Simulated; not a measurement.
Results of a calculation; reference values are marked as such.
Tb11+, configuration [Kr] 4d10 4f6 5s2.

Level of theory: Dirac Kohn-Sham, PBE, spin-unpolarised, spherical densities, point nucleus; open shells are shared between the two j in proportion to 2j + 1 (a radial shooting solver on a logarithmic mesh with Libxc functionals).

Energy parts (Ry):
part                       energy
total                 -23367.5803
kinetic                25567.0310
electron-nucleus      -56732.4888
Hartree                 8298.3123
exchange-correlation    -500.4348

Orbitals (lengths in bohr, moments of r in powers of bohr; <r^-3> diverges for s and p1/2; r(90%) holds 90 % of the orbital's charge):
| orbital | occ. | eigenvalue (Ry) | <1/r> | <r^-3> | <r^2> | r(90%) |
|---|---|---|---|---|---|---|
| 1s1/2 | 2 | -3822.594 | 73.13 | - | 0.0006315 | 0.0389 |
| 2s1/2 | 2 | -645.6785 | 17.48 | - | 0.009827 | 0.142 |
| 2p1/2 | 2 | -614.2843 | 17.45 | - | 0.007124 | 0.125 |
| 2p3/2 | 4 | -559.4020 | 15.35 | 10440 | 0.008354 | 0.134 |
| 3s1/2 | 2 | -154.7178 | 6.380 | - | 0.06533 | 0.351 |
| 3p1/2 | 2 | -141.0778 | 6.294 | - | 0.06076 | 0.343 |
| 3p3/2 | 4 | -129.7428 | 5.762 | 2232 | 0.06775 | 0.362 |
| 3d3/2 | 4 | -106.2659 | 5.641 | 376.2 | 0.05389 | 0.334 |
| 3d5/2 | 6 | -103.7933 | 5.509 | 333.1 | 0.05584 | 0.339 |
| 4s1/2 | 2 | -42.17626 | 2.684 | - | 0.3262 | 0.771 |
| 4p1/2 | 2 | -36.80772 | 2.581 | - | 0.3409 | 0.795 |
| 4p3/2 | 4 | -34.23063 | 2.402 | 509.4 | 0.3769 | 0.836 |
| 4d3/2 | 4 | -25.35573 | 2.200 | 74.40 | 0.4194 | 0.900 |
| 4d5/2 | 6 | -24.87833 | 2.157 | 65.07 | 0.4324 | 0.913 |
| 4f5/2 | 2.57143 | -14.13793 | 1.777 | 11.30 | 0.5688 | 1.10 |
| 4f7/2 | 3.42857 | -14.05845 | 1.763 | 10.97 | 0.5767 | 1.11 |
| 5s1/2 | 2 | -15.78020 | 1.183 | - | 1.471 | 1.62 |
| 5p1/2 | 0 | -13.95698 | 1.108 | - | 1.651 | 1.72 |
| 5p3/2 | 0 | -13.37882 | 1.054 | 116.0 | 1.788 | 1.79 |
| 6s1/2 | 0 | -8.36168 | 0.6647 | - | 4.661 | 2.83 |

The highest occupied level is 4f7/2 at -191.27 eV. The density falls to 0.001 e/bohr^3 at r = 2.25 bohr. Summed over all electrons, <r^2> = 14.64 bohr^2, which gives a Langevin (diamagnetic) susceptibility term of -11.6 x 10^-6 cm^3/mol.

Cost: the run behind this took 0.17 s on one thread (processor not recorded).
